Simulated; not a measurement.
Reaction (ligand exchange at the Si–C bond): `C=C(F)[SiH3]` + `C=C(O)Cl` → `C=C(Cl)O[SiH3]` + `C=CF`

Program: an electronic-structure code. Geometries: PBE0-D4/def2-TZVP. ΔE: electronic, gas phase. CCSD(T)/CBS is the MP2 limit (def2-TZVPP, def2-QZVPP) plus CCSD(T) − MP2 in def2-TZVPP, frozen cores. DFT in def2-TZVPP. One conformer a species, not always the lowest.

CCSD(T)/CBS gives -22.4 kcal/mol.

(1) Another level gave -25.0 kcal/mol. Which?
A. PBE/def2-TZVPP
B. MP2/def2-TZVPP
C. ωB97M-V/def2-TZVPP
D. HF/def2-TZVPP

Largest T1 diagnostic among the species: 0.013.

Results:

(1) D. HF/def2-TZVPP -25.0, ωB97M-V -21.9, PBE -19.0, MP2/def2-TZVPP -23.2 kcal/mol.

From PBE to PBE0 (25 % exact exchange), in def2-TZVPP and without D4, ΔE moves by −1.1 kcal/mol. In def2-TZVPP, CCSD(T) changes the Hartree–Fock value by +2.6 kcal/mol (the triples alone add +0.4 kcal/mol) and MP2 changes it by +1.8 kcal/mol.

CCSD(T)/CBS has its own doubt, a few kJ/mol and more with outer-core shells, so smaller differences from it don't rank the levels.

Wall times of runs on species here: PBE0-D4/def2-TZVP vibrational analysis (3 runs), 30 to 94 s each. They ran on 2 threads of Arm Neoverse V2 or Intel Xeon Platinum 8559C (where recorded). Some shared hosts; development build.
